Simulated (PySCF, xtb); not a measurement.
Ga(F)2(OH)(OH2) (F₂GaH₃O₂), SMILES O.[OH][Ga]([F])[F] (of its parts, which are bonded in the computed structure), neutral, multiplicity 1.

xtb 6.7.1 with GFN2-xTB at its own geometry gives an orbital gap of 5.78 eV and a dipole moment of 4.73 D.

The structure is a stationary point at PBE0-D3(BJ)/def2-SVP. The structure was generated by enumeration; whether it is a known compound was not checked. Other conformers were not sampled.

What does PBE/def2-TZVP in PySCF give? (The exact figures need the calculation; the answer reports its results.)

gap 5.55 eV (levels -7.31 and -1.77 eV), dipole 3.81 D.
